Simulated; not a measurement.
Problem. Method: non-relativistic Kohn-Sham, TPSS, spin-polarised, spherical densities, point nucleus; open shells are filled with parallel spins first (spin-orbit coupling, left out, can overturn this in heavy ions); meta-GGA in the generalised Kohn-Sham scheme; computed with a radial shooting solver on a logarithmic mesh with Libxc functionals. Each species is in its NIST ground configuration. Rank Sg+, Bh+, Hs+, Db+, Rf+ by mean radius of the outermost orbital (bohr), largest first.

Solution. Rf+ 3.67, Db+ 3.57, Sg+ 3.49, Bh+ 3.42, Hs+ 3.36.

Cost: 10 timed runs behind this took 0.35 to 0.42 s of wall time each (median 0.38 s), on one thread (processor not recorded).
